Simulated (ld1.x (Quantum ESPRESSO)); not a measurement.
## Building the ultrasoft potential for tantalum (Wu–Cohen, scalar-relativistic).

The input file (ld1.x (Quantum ESPRESSO) 7.5):

```
&input
   title='Ta', zed=73., rel=1, dft='WC', iswitch=3,
   config='[Xe] 4f14 5d3 6s2 6p0',
   nld=3, rlderiv=3.70, eminld=-5.0, emaxld=5.0, deld=0.02
 /
 &inputp
   pseudotype=3, tm=.true., lloc=-1, rcloc=0.75,
   nlcc=.true., new_core_ps=.true., rcore=0.35,
   which_augfun='PSQ', rmatch_augfun=0.60,
   file_pseudopw='Ta.UPF', file_wfcaegen='ae.wfc', file_wfcncgen='nc.wfc', file_beta='beta', file_chi='chi', file_wfcusgen='us.wfc'
 /
6
6S  1  0   2.00   0.00  2.75  3.40  0.0
6S  1  0   0.00   2.10  2.75  3.40  0.0
5P  2  1   6.00   0.00  1.70  1.90  0.0
6P  3  1   0.00   0.00  1.70  1.90  0.0
5D  3  2   3.00   0.00  0.55  0.65  0.0
5D  3  2   0.00   3.20  0.55  0.65  0.0
 &test
   configts(1)='5p6 5d3 6s2 6p0'
 /
```

Command:

```bash
ld1.x < Ta.in > Ta.out
```

Output (shortened: banner, matrices, multipoles, cross overlaps and the repeated all-electron block are left out):

```
[... start of the log left out ...]
     s(5S/5S) =  1.000000  <r> =   1.0998  <r2> =    1.3606  r(max) =   0.9847
     s(5P/5P) =  1.000000  <r> =   1.2943  <r2> =    1.9041  r(max) =   1.1298
     s(4D/4D) =  1.000000  <r> =   0.5231  <r2> =    0.3174  r(max) =   0.4593
     s(4F/4F) =  1.000000  <r> =   0.6395  <r2> =    0.5212  r(max) =   0.4424
     s(5D/5D) =  1.000000  <r> =   2.2521  <r2> =    6.2711  r(max) =   1.5833
     s(6S/6S) =  1.000000  <r> =   3.2757  <r2> =   12.2389  r(max) =   2.7789
     s(6P/6P) =  1.000000  <r> =   4.9098  <r2> =   28.3575  r(max) =   3.8460

     ------------------------ End of All-electron run ------------------------

     --------------------- Generating US pseudopotential ---------------------

      Generating local potential from pseudized AE potential:
      Matching radius rcloc =   0.7500

      Local pseudo, rcloc= 0.748 Estimated cut-off energy=    44.18 Ry

      Computing core charge for nlcc:

       r > 0.35 : true rho core
      Core charge pseudized with two Bessel functions
      Integrated core pseudo-charge :  40.68
      Wfc-us  6S rcutus= 3.437  Estimated cut-off energy=     4.05 Ry
      Wfc-us  6S rcutus= 3.437  Estimated cut-off energy=     9.77 Ry
      Wfc-us  5P rcutus= 1.886  Estimated cut-off energy=    23.67 Ry
      Wfc-us  6P rcutus= 1.886  Estimated cut-off energy=    42.46 Ry
      Wfc-us  5D rcutus= 0.644  Estimated cut-off energy=   392.73 Ry
      Wfc-us  5D rcutus= 0.644  Estimated cut-off energy=   424.78 Ry
      l=   2 integral=    0.000013258 r(ikk)     0.796156550

 %%%%%%%%%%%%%%%%%%%%%%%%%%%%%%%%%%%%%%%%%%%%%%%%%%%%%%%%%%%%%%%%%%%%%%%%%%%%%%
     Error in routine compute_chi (1):
     chi too large beyond r_c
 %%%%%%%%%%%%%%%%%%%%%%%%%%%%%%%%%%%%%%%%%%%%%%%%%%%%%%%%%%%%%%%%%%%%%%%%%%%%%%

     stopping ...
```

The run stopped because the function χ = (ε − T − V_loc)φ does not vanish beyond the cutoff radius.

The run took about 0.12 s on one core of a shared server CPU.
